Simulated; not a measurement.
`FCBCl` + NH₃ → `NBCF` + HCl  (ligand exchange at a B–Cl bond)

Isolated molecules relaxed with PBE0-D4/def2-TZVP; ΔE leaves out vibrations. CCSD(T)/CBS adds triple-zeta CCSD(T) − MP2 to the extrapolated MP2 energy (def2 sets, frozen cores). This one scheme is used for every species. Functionals use def2-TZVPP. One conformer a species, not always the lowest.

```
             level  ΔE (eV)
           PBE0-D4    -0.55
           ωB97X-V    -0.56
           ωB97M-V    -0.58
            B2PLYP    -0.58
           r2SCAN0    -0.55
         CAM-B3LYP    -0.63
RPA@PBE/def2-TZVPP    -0.57
    MP2/def2-QZVPP    -0.54
```

Question: What does CCSD(T)/CBS give? (Best estimate.)

Answer: The calculation gave: -0.56 eV. The listed levels differ from it by 0.01, 0.00, -0.02, -0.02, 0.01, -0.07, -0.01, 0.02 eV.

Largest T1 diagnostic among the species: 0.012.

At CCSD(T), def2-SVP lies −0.09 eV from the extrapolated value and def2-TZVPP −0.01 eV. Leaving LDA and LC-ωPBE aside and taking each functional with its dispersion term where it has one, the values, not all of them listed here, spread over 0.13 eV, from CAM-B3LYP-D4 to B97M-V. LDA lies −0.12 eV from PBE without D4.

CCSD(T)/CBS has its own doubt, a few kJ/mol and more with outer-core shells, so smaller differences from it don't rank the levels.

Wall times of runs on species here (2 to 9 atoms): CCSD(T)/def2-SVP single point (4 runs), 0.1 to 3 s each; LC-wPBE/def2-TZVPP single point (3 runs), 0.75 to 2.4 s each; CCSD(T)/def2-QZVPP single point (2 runs), 0.95 to 10 s each; PBE0-D4/def2-TZVP vibrational analysis (4 runs), 1.5 s to 1.7 min each. They ran on 2 threads of AMD EPYC 7R13 or Arm Neoverse V1 (where recorded). Some hosts were shared, and the program was a development build.
